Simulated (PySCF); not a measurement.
**Substituent chemical shifts**

Parent skeleton `[CH3:1][N:2]([CH3:3])[SiH2:4][N:5]([CH3:6])[CH3:7]`; one hydrogen on atom 1 is replaced by X. Hydrogens on one atom are averaged.

One averaged value for each set of equivalent atoms, non-relativistic, no solvent model, single conformer. Coordinates at the PBE0-D3(BJ)/def2-SVP level; shielding tensors at PBE0/pcSseg-1 (GIAO); PySCF 2.14.

Shifts are taken against calculated references (same method and geometry level): TMS for $^{13}$C and $^{29}$Si and $^{1}$H; $^{15}$N vs NH3.

Parent (X = H): C1 37.7, N2 26.9, C3 37.7, Si4 -20.0, N5 26.9, C6/C7 37.7, H(C1) 2.47, H(C3) 2.47, H(Si4) 4.67 ppm. Effects are Δδ = δ(X) − δ(H), positive for deshielding.

Order these by the shift of C1, most shielded first.
A. X = CH=NMe
B. X = isopropenyl
C. X = cPr

Answers

A (+16.9 ppm), B (+19.4 ppm), C (+21.8 ppm).

Experimental scales use liquid or dissolved standards, which lie at an offset from isolated NH3 (liquid NH3: subtract about 20 ppm). Unscaled 15N shifts of sp2 nitrogen come out 20 to 40 ppm too high even then.

Timing: 6 timed runs behind this (PBE0/pcSseg-1 NMR shielding; inputs of 21 to 29 atoms) took 34 to 95 s of wall time each (median 68 s), on one thread of Arm Neoverse V1 or Arm Neoverse V2 (where recorded). Some hosts were shared with other jobs.
